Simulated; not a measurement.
The gradient vanishes at this geometry of [isotetrasilane]+.

```xyz
14

Si    -0.0054     2.3350    -0.8227
Si     0.0705     0.4816     0.6353
Si     1.6082    -1.3358     0.0405
Si    -1.6490    -1.2464     0.3612
H      1.2833     3.0558    -0.6127
H     -0.1507     1.8003    -2.2046
H     -1.1826     3.1392    -0.3847
H      0.2137     0.7550     2.0981
H      2.8355    -0.5059     0.2837
H      1.3760    -1.6698    -1.3888
H      1.4606    -2.4744     0.9830
H     -1.6978    -1.6161    -1.0774
H     -1.3976    -2.3768     1.2915
H     -2.7651    -0.3419     0.7980
```
Charge +1, spin multiplicity 2.

### Question
Is this stationary point a minimum or a saddle point for PBE/def2-TZVP, unrestricted as run? Give the evidence from the Hessian.

### Answer
First-order saddle, 85i cm⁻¹. Harmonic wavenumbers (cm⁻¹): 85i, 60, 64, 86, 109, 124 (the lowest ones). The lowest imaginary mode moves mainly H11, H12, H10, H13, H9. Stepping along it and relaxing lowers the energy by 0.29 kcal/mol: the bonds are kept (that point against this one: another conformation, H–Si–Si–Si torsions 33/38/45/47/49/50° against 49/50/57/59°), and the point group is then C1 (minimum). At the final point <S²> = 0.75.
